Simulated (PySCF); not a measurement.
States of one metal complex from SC-NEVPT2 in the d shell, PySCF, above the ground state:

```json
{"2S+1": "3", "degeneracy": "1", "energy / cm⁻¹": "0", "f (electric dipole)": "–"}
{"2S+1": "3", "degeneracy": "1", "energy / cm⁻¹": "2655", "f (electric dipole)": "0"}
{"2S+1": "3", "degeneracy": "1", "energy / cm⁻¹": "3307", "f (electric dipole)": "4.9e-05"}
{"2S+1": "3", "degeneracy": "1", "energy / cm⁻¹": "4312", "f (electric dipole)": "2.2e-05"}
{"2S+1": "3", "degeneracy": "1", "energy / cm⁻¹": "6485", "f (electric dipole)": "0"}
{"2S+1": "3", "degeneracy": "1", "energy / cm⁻¹": "7014", "f (electric dipole)": "2.9e-05"}
{"2S+1": "3", "degeneracy": "1", "energy / cm⁻¹": "10034", "f (electric dipole)": "1.9e-05"}
{"2S+1": "1", "degeneracy": "1", "energy / cm⁻¹": "14836", "f (electric dipole)": "–"}
{"2S+1": "1", "degeneracy": "1", "energy / cm⁻¹": "15205", "f (electric dipole)": "–"}
{"2S+1": "1", "degeneracy": "1", "energy / cm⁻¹": "17224", "f (electric dipole)": "–"}
{"2S+1": "1", "degeneracy": "1", "energy / cm⁻¹": "17677", "f (electric dipole)": "–"}
{"2S+1": "1", "degeneracy": "1", "energy / cm⁻¹": "18964", "f (electric dipole)": "–"}
```

Problem. Which of these complexes, all computed at model or optimised geometries, gave the data?
A. [V(NCSe)4]- (d2, tetrahedral)
B. [Ni(H2O)5]2+ (d8, square pyramidal)
C. [V(CN)6]3- (d2, octahedral)
D. [Ni(NCO)4]2- (d8, tetrahedral)

Solution. D. [Ni(NCO)4]2- (d8, tetrahedral) has 3B2 (from 3T1), then 3B1 (from 3T1) at 2655, 3A2 (from 3T1) at 3307 cm⁻¹ (NEVPT2). The others: [V(CN)6]3- (d2, octahedral) has 3T1g, then 1T2g at 9630, 1Eg at 9758 cm⁻¹ (NEVPT2); [V(NCSe)4]- (d2, tetrahedral) has 3A2, then 3E (from 3T2) at 9069, 3A1 (from 3T2) at 9073 cm⁻¹ (NEVPT2); [Ni(H2O)5]2+ (d8, square pyramidal) has 3A1, then 3B2 at 4460, 3B1 at 5302 cm⁻¹ (NEVPT2).

The d shell alone is too small an active space for [V(CN)6]3- (an active orbital has only 0.69 squared overlap with the free ion's shell): its levels, fitted parameters, g values and moments show what this model gives and aren't sound predictions.

On [Ni(NCO)4]2-: NEVPT2 lifts 3A2 (from 3T1) from 2543 to 3307 cm⁻¹; on the d shell alone such lifts tend to overshoot.

Timing: 4 timed runs behind this (inputs of 13 to 16 atoms) needed 22 to 93 s of wall time each, on one thread of various AMD EPYC, Arm Neoverse and Intel Xeon processors. The hosts were shared with other jobs, which can slow a run.
